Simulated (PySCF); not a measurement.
# Computed structure and properties of [Eu(CO3)]+

System: [Eu(CO3)]+ (singlet in the valence; each metal's 4f electrons, 6 of them, lie in its core potential, out of spins and levels); start: template (C2v). Method: PySCF 2.14.0, RKS PBE0, Eu lcecp-1-SVP with ECP52, O def2-SVP, C def2-SVP; non-relativistic Hamiltonian with scalar-relativistic core potentials where named; density fitting; no spin-orbit coupling.

Input of the relaxation:

```python
mol = gto.M(atom='''
Eu     0.00000     0.00000    -0.81113
O      1.10000    -0.00000     1.41717
O     -1.10000     0.00000     1.41717
C      0.00000     0.00000     2.09717
O      0.00000     0.00000     3.34717''',
    basis={'Eu': 'lcecp-1-SVP', 'O': 'def2-SVP', 'C': 'def2-SVP'},
    ecp={'Eu': 'lcecp-1-SVP'},
    charge=1, spin=0)
mf = dft.RKS(mol, xc='PBE0')
mf.grids.atom_grid = (50, 194)  # f atoms: unpruned, at least (60, 302)
mf = mf.density_fit()  # fitting sets: Eu AutoAux, O def2-universal-JKFIT, C def2-universal-JKFIT
mf.conv_tol = 1e-08; mf.max_cycle = 55
mf.kernel(dm0)  # dm0: converged density of the start geometry
# quasi-Newton relaxation in Cartesian coordinates to a largest gradient under 0.00045 Eh/bohr, steps kept in the point group
```

Run from Python with OMP_NUM_THREADS=2; the lines above give its settings. Where DIIS fails, smearing, a level shift and second-order steps follow.
It took 22 s on 2 threads of Arm Neoverse V1, on a shared host, from the converged density of the start.

Course of the relaxation:

```tsv
step	energy above end (eV)	largest force component within the symmetry (eV/Å)
0	2.6253	6.295
1	1.2973	6.128
2	0.2113	4.909
3	0.0580	1.656
4	0.0058	0.612
5	0.0003	0.137
6	0.0000	0.068
7	0.0000	0.003
```

Relaxed geometry (C2v):

```xyz
5

Eu    0.0000    0.0000   -0.4474
O     1.0990    0.0000    1.2690
O    -1.0990    0.0000    1.2690
C     0.0000    0.0000    2.1017
O     0.0000    0.0000    3.2752
```

```
     contact      Å
Eu1–O2 (CO3)  2.038
```

On the finer grid (75, 302):

```
HOMO                                                          : -12.49 eV
LUMO                                                          : -8.06 eV
Dipole about the centre of mass                               : 10.79 D
Set of Mulliken populations of Eu1 outside the core potential : s 2.14, p 6.11, d 1.17, f 0.09
D3(BJ) dispersion energy (not in the energies)                : -0.082 eV
```

```json
{"atom": "Eu1", "Mulliken (e)": "1.49", "Löwdin (e)": "1.34", "spin (e)": "0.00"}
{"atom": "O2", "Mulliken (e)": "-0.43", "Löwdin (e)": "-0.21", "spin (e)": "0.00"}
{"atom": "O3", "Mulliken (e)": "-0.43", "Löwdin (e)": "-0.21", "spin (e)": "0.00"}
{"atom": "C4", "Mulliken (e)": "0.50", "Löwdin (e)": "0.13", "spin (e)": "0.00"}
{"atom": "O5", "Mulliken (e)": "-0.12", "Löwdin (e)": "-0.05", "spin (e)": "0.00"}
```

The 4f levels lie in the core potential and are missing. Their spin isn't counted.

On the grid (50, 194), as all that follows. Harmonic modes: a minimum; lowest 130 cm⁻¹ (negative: unstable), highest 2015 cm⁻¹, zero-point energy 0.442 eV.

Rigid scan of CO3 along the line from its metal:

(distance to the donors' midpoint (Å), energy (eV)): (1.42, 2.093), (1.52, 0.833), (1.62, 0.186), (1.72, 0.000), (1.82, 0.151), (1.92, 0.542), (2.02, 1.097), (2.17, 2.110)

One start shape was tried, so this needn't be the lowest isomer.

An lcecp potential fixes the number of 4f electrons, so in runs with it no electron can move into or out of that shell.
